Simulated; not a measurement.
Harmonic frequencies (cm⁻¹) at PBE0-D4/def2-TZVP from the program: 151, 231, 303, 362, 449, 508, 527, 631, 710, 802, 1347, 1911, 1967, 2942, 3132.

Which molecule is it?
A. `N#[C][AlH][OH]`
B. `[CH2]1[GaH][GaH]1`
C. `N=c1sss1`
D. `N=C=C(O)F`

B.

Wall-clock times of runs on species here: PBE0-D4/def2-TZVP vibrational analysis (4 runs), 87 s to 2.2 min each. They ran on 2 threads of various Arm Neoverse and Intel Xeon processors. Shared hosts; development build.
